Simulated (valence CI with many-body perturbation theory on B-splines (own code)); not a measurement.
**Basis-set convergence for Rn LXV**

Calculated by configuration interaction combined with many-body perturbation theory (CI+MBPT): four valence electrons over a frozen Dirac-Fock core [Ar], a basis of 7 s, 7 p, 8 d, 6 f, 4 g, 1 h functions for each j, with the one-electron correlation potential Σ1 (screened to all orders), the two-electron term Σ2, the three-electron term Σ3, Breit, model QED; selected single and double excitations, second order for the rest, scaled by the run's own slope (own B-spline code, finite nucleus).

No measured spectrum was set against this ion. As an estimate, large intervals hold to a few tenths of a per cent, small ones and those within an open d or f shell to about a per cent. The list stops below the first excitations out of the core. Only levels of the ground parity were solved; by the run's estimate the other parity begins above the list, which can be wrong where configurations are misplaced.

The reference run has the lowest level (3d3/2^4) J=0 and an ionisation energy of 7284.24 eV. Its largest variational space holds 15608 state functions.

Levels are named by their leading jj configuration (3d3/2^4 stands for four electrons in 3d with j = 3/2), which in mixed levels can hold well under half, so a name can repeat and another be missing.

Changed runs:
A. basis 6 s, 6 p, 5 d, 5 f, 1 g
B. basis 5 s, 5 p, 4 d, 4 f

Excitation energies of the reference run in cm⁻¹, and shifts in cm⁻¹:

```csv
Level,Reference,A,B
(3d3/2^3 3d5/2) J=1,1109680,-246,-415
(3d3/2^3 3d5/2) J=4,1218640,+32,+325
(3d3/2^3 3d5/2) J=2,1264350,-27,+451
(3d3/2^3 3d5/2) J=3,1293830,+3.7,+524
(3d3/2^2 3d5/2^2) J=2,2298580,-301,-307
(3d3/2^2 3d5/2^2) J=0,2303670,-304,-568
(3d3/2^2 3d5/2^2) J=4,2326300,-208,-141
(3d3/2^2 3d5/2^2) J=3,2349660,-258,-121
(3d3/2^2 3d5/2^2) J=5,2374920,-82,+265
Ionisation energy (eV),7284.24,-0.08,-0.13
```

Timing: 3 timed runs behind this took 14 to 24 s of wall time each, on one thread of Intel Xeon Platinum 8488C (Sapphire Rapids). The hosts were shared, so the times are rough.
